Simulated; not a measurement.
## Molecular dynamics of CH₃OSi₂, charge -1

The input (input.yaml):

```yaml
crystal:
  periodic: [false, false, false]
  atoms:
    - { symbol: C, position_ang: [-1.016219, 1.518718, -0.299198] }
    - { symbol: Si, position_ang: [-0.0842, 0.475914, 0.801154] }
    - { symbol: Si, position_ang: [-0.071703, -1.906585, 0.695619] }
    - { symbol: O, position_ang: [1.625452, -2.294303, 0.259503] }
    - { symbol: H, position_ang: [-1.152778, 2.580185, -0.078869] }
    - { symbol: H, position_ang: [-1.451939, 1.200118, -1.246873] }
    - { symbol: H, position_ang: [2.151387, -1.574046, -0.131335] }
total_charge: -1
basis:
  gaussian: { orbitals: "6-31G" }
hamiltonian:
  xc: pbe0
md:
  timestep: 0.5
  n_steps: 400
  ensemble: nvt_nose_hoover
  temperature: 100.0
  initial_velocities: maxwell_boltzmann
  seed: 720629
  nose_hoover: { tau: 300.0, chain_length: 5 }
scf:
  lower_state_search: "off"
```

Launched with:

```bash
$ dft run input.yaml --threads 1 --pin off --max-ram 2048MiB --backend cpu --events-out ev --progress --plain --runs-dir out
```

It starts from a relaxed structure.

Output, in part (step lines, the closing report, with atoms numbered from 0; the dipole of an ion depends on the origin):

```
md step     0: t =     0.00 fs  T =   100.0 K  F+E_penalty+E_count = -18873.99512542 eV  E_kin = 0.064630 eV  conserved = -18873.93049542 eV  (16 SCF iters)
md step     1: t =     0.50 fs  T =    98.1 K  F+E_penalty+E_count = -18873.99386776 eV  E_kin = 0.063388 eV  conserved = -18873.93047941 eV  (16 SCF iters)
md step     2: t =     1.00 fs  T =    92.5 K  F+E_penalty+E_count = -18873.99022123 eV  E_kin = 0.059812 eV  conserved = -18873.93040973 eV  (16 SCF iters)
md step     3: t =     1.50 fs  T =    85.1 K  F+E_penalty+E_count = -18873.98530750 eV  E_kin = 0.054998 eV  conserved = -18873.93030909 eV  (16 SCF iters)
md step     4: t =     2.00 fs  T =    78.1 K  F+E_penalty+E_count = -18873.98071277 eV  E_kin = 0.050496 eV  conserved = -18873.93021715 eV  (16 SCF iters)
md step     5: t =     2.50 fs  T =    73.8 K  F+E_penalty+E_count = -18873.97787084 eV  E_kin = 0.047697 eV  conserved = -18873.93017391 eV  (15 SCF iters)
md step     6: t =     3.00 fs  T =    73.1 K  F+E_penalty+E_count = -18873.97745309 eV  E_kin = 0.047255 eV  conserved = -18873.93019848 eV  (15 SCF iters)
md step     7: t =     3.50 fs  T =    75.5 K  F+E_penalty+E_count = -18873.97907849 eV  E_kin = 0.048801 eV  conserved = -18873.93027843 eV  (16 SCF iters)
[... lines left out ...]
md step   397: t =   198.50 fs  T =   206.9 K  F+E_penalty+E_count = -18874.06416970 eV  E_kin = 0.133704 eV  conserved = -18873.93042188 eV  (16 SCF iters)
md step   398: t =   199.00 fs  T =   207.2 K  F+E_penalty+E_count = -18874.06450224 eV  E_kin = 0.133918 eV  conserved = -18873.93045715 eV  (17 SCF iters)
md step   399: t =   199.50 fs  T =   204.6 K  F+E_penalty+E_count = -18874.06287568 eV  E_kin = 0.132215 eV  conserved = -18873.93044917 eV  (17 SCF iters)
md step   400: t =   200.00 fs  T =   199.1 K  F+E_penalty+E_count = -18874.05938547 eV  E_kin = 0.128687 eV  conserved = -18873.93040419 eV  (17 SCF iters)
Total energy: -18874.05940908 eV, -693.6088899868 hartree
Atom 0 at    -1.303825     0.724600    -0.098969 Å, force    -0.611251    -0.082198    -0.371210 eV/Å
Atom 1 at     0.228794     0.733859     0.866280 Å, force     0.219476     0.205472     0.134770 eV/Å
Atom 2 at    -0.100421    -1.608621     0.351063 Å, force    -0.681808    -0.232808     0.012244 eV/Å
Atom 3 at     1.408912    -2.500514     0.509649 Å, force     0.641347    -0.137692     0.030074 eV/Å
Atom 4 at    -1.791033     1.630642    -0.489974 Å, force     0.155221     0.011595     0.105216 eV/Å
Atom 5 at    -1.896581    -0.175165    -0.377811 Å, force     0.197912     0.295680     0.075438 eV/Å
Atom 6 at     2.177709    -2.002562     0.840027 Å, force     0.079103    -0.060049     0.013468 eV/Å
Dipole moment:     0.167523    -0.154381    -0.017953 e Å
```

The steps, from the saved trajectory:

| time (fs) | T (K) | potential energy less start (eV) | conserved less start (meV/atom) |
| --- | --- | --- | --- |
| 0 | 100 | 0.000 | 0.00 |
| 6.5 | 62 | 0.025 | 0.03 |
| 13 | 41 | 0.039 | 0.05 |
| 19.5 | 65 | 0.023 | 0.03 |
| 26 | 73 | 0.018 | 0.01 |
| 32.5 | 58 | 0.028 | 0.01 |
| 39 | 49 | 0.033 | 0.04 |
| 45.5 | 63 | 0.024 | 0.03 |
| 52 | 76 | 0.016 | 0.02 |
| 58.5 | 65 | 0.023 | 0.01 |
| 65 | 61 | 0.026 | 0.03 |
| 71.5 | 80 | 0.014 | 0.03 |
| 78 | 73 | 0.018 | 0.03 |
| 84.5 | 67 | 0.023 | 0.02 |
| 91 | 98 | 0.003 | 0.02 |
| 97.5 | 116 | -0.009 | 0.02 |
| 104 | 111 | -0.005 | 0.03 |
| 110.5 | 124 | -0.013 | 0.03 |
| 117 | 166 | -0.039 | 0.02 |
| 123.5 | 182 | -0.049 | 0.01 |
| 130 | 176 | -0.045 | 0.02 |
| 136.5 | 189 | -0.053 | 0.04 |
| 143 | 207 | -0.065 | 0.03 |
| 149.5 | 213 | -0.069 | 0.02 |
| 156 | 206 | -0.065 | 0.01 |
| 162.5 | 210 | -0.067 | 0.02 |
| 169 | 210 | -0.067 | 0.04 |
| 175.5 | 189 | -0.054 | 0.04 |
| 182 | 190 | -0.056 | 0.02 |
| 188.5 | 218 | -0.075 | 0.01 |
| 195 | 220 | -0.077 | 0.01 |

The run went to its last step. The conserved energy stayed within 0.047 meV per atom of its start (net change 0.013 meV per atom), so the integration is sound. The mean temperature of the second half is 87 % above the set value. A run of 0.2 ps of so small a system gives no equilibrium averages. Limits of this set-up: no polarisation functions, an anion without diffuse functions.

The same pairs are bonded in the first frame and the last. Pairs count as bonded within 1.25 times the sum of covalent radii (0.12 Å more for H–H).

Last frame:

```xyz
7
Properties=species:S:1:pos:R:3
C -1.304 0.725 -0.099
Si 0.229 0.734 0.866
Si -0.100 -1.609 0.351
O 1.409 -2.501 0.510
H -1.791 1.631 -0.490
H -1.897 -0.175 -0.378
H 2.178 -2.003 0.840
```

Time of the run: 7.7 min on 1 thread of Arm Neoverse V2, with other jobs on the host, peak memory 0.096 GiB.
